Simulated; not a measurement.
The numbers below are computed, except where a source is named.
Species: Ds. Configuration: [Rn] 5f13.5 6d8.5 7s1 7p1 (fractional occupations, a model configuration). Level of theory: scalar-relativistic Kohn-Sham, r2SCAN, spin-unpolarised, spherical densities, finite nucleus; meta-GGA in the generalised Kohn-Sham scheme; Fermi nuclear charge, rms radius 6.05 fm (estimated from 0.836 A^(1/3) + 0.57 fm) (a radial shooting solver on a logarithmic mesh with Libxc functionals).

Normalised radial functions P(r) = r R(r), r in bohr:

r	5d	7p
0.0004582	0.0000	0.0004
0.0006361	0.0000	0.0006
0.0008901	0.0001	0.0011
0.001236	0.0001	0.0018
0.001715	0.0003	0.0029
0.0024	0.0007	0.0047
0.003332	0.0017	0.0076
0.004625	0.0039	0.0121
0.006472	0.0091	0.0189
0.008985	0.0205	0.0280
0.01247	0.0449	0.0390
0.01745	0.0957	0.0493
0.02423	0.1880	0.0519
0.03363	0.3360	0.0374
0.04707	0.5251	-0.0018
0.06534	0.6432	-0.0514
0.0907	0.4961	-0.0690
0.1269	-0.0715	-0.0099
0.1762	-0.7447	0.0815
0.2446	-0.7756	0.0712
0.3422	0.2292	-0.0737
0.4751	1.3249	-0.1290
0.6595	1.4133	0.0425
0.9229	0.7282	0.2140
1.281	0.2005	0.1155
1.779	0.0272	-0.1769
2.489	0.0014	-0.4348
3.455	0.0000	-0.5113
4.796	0.0000	-0.4322
6.711	0.0000	-0.2690
9.316	0.0000	-0.1172
12.93	0.0000	-0.0318

5d: eigenvalue -254.97 eV, 2 radial nodes at r = 0.123, 0.322 bohr, <r> = 0.613 bohr, 90 % of the charge inside 0.883 bohr. 7p: eigenvalue -1.902 eV, 5 radial nodes at r = 0.0465, 0.131, 0.293, 0.620, 1.47 bohr, <r> = 4.43 bohr, 90 % of the charge inside 6.91 bohr.

Run time: the calculation behind this took 0.16 s on one thread (processor not recorded).
